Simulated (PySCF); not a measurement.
benzobisthiadiazole (C6H2N4S2), SMILES n1snc2c1cc1N=S=Nc1c2. Heavy atoms are numbered as in [cH:1]1[c:2]2[c:3]([cH:4][c:5]3[n:6][s:7][n:8][c:9]13)[N:10]=[S:11]=[N:12]2. Hydrogens are named by the atom that carries them.

Geometry optimised at B3LYP-D3(BJ)/def2-SVP.

These are HF/def2-SVP (PySCF) values and carry that method's errors.

ESP charges are fitted to the potential on shells at 1.4 to 2.0 van der Waals radii. Atomic charges (e), one atom of each kind:

```json
[
 {"atom": "C1 (CH)", "IAO": "-0.15", "Mulliken": "0.00", "meta-Löwdin": "-0.11", "ESP fit": "-0.76", "Löwdin": "-0.02"},
 {"atom": "C2", "IAO": "0.09", "Mulliken": "0.12", "meta-Löwdin": "0.09", "ESP fit": "0.48", "Löwdin": "-0.03"},
 {"atom": "N6", "IAO": "-0.51", "Mulliken": "-0.48", "meta-Löwdin": "-0.45", "ESP fit": "-0.48", "Löwdin": "-0.34"},
 {"atom": "S7", "IAO": "0.84", "Mulliken": "0.66", "meta-Löwdin": "0.72", "ESP fit": "0.44", "Löwdin": "0.72"},
 {"atom": "H on C1", "IAO": "0.17", "Mulliken": "0.06", "meta-Löwdin": "0.13", "ESP fit": "0.32", "Löwdin": "0.05"}
]
```

Computed Mayer and Wiberg (Löwdin basis) orders of the bonds:
| bond | Mayer | Wiberg |
|---|---|---|
| C1–C2 | 1.34 | 1.38 |
| C2–C3 | 1.07 | 1.13 |
| C3–C4 | 1.34 | 1.38 |
| C4–C5 | 1.34 | 1.38 |
| C5–N6 | 1.35 | 1.53 |
| N6–S7 | 1.31 | 1.49 |
| S7–N8 | 1.31 | 1.49 |
| C1–C9 | 1.34 | 1.38 |
| C5–C9 | 1.07 | 1.13 |
| N8–C9 | 1.35 | 1.53 |
| C3–N10 | 1.35 | 1.53 |
| N10–S11 | 1.31 | 1.49 |
| C2–N12 | 1.35 | 1.53 |
| S11–N12 | 1.31 | 1.49 |
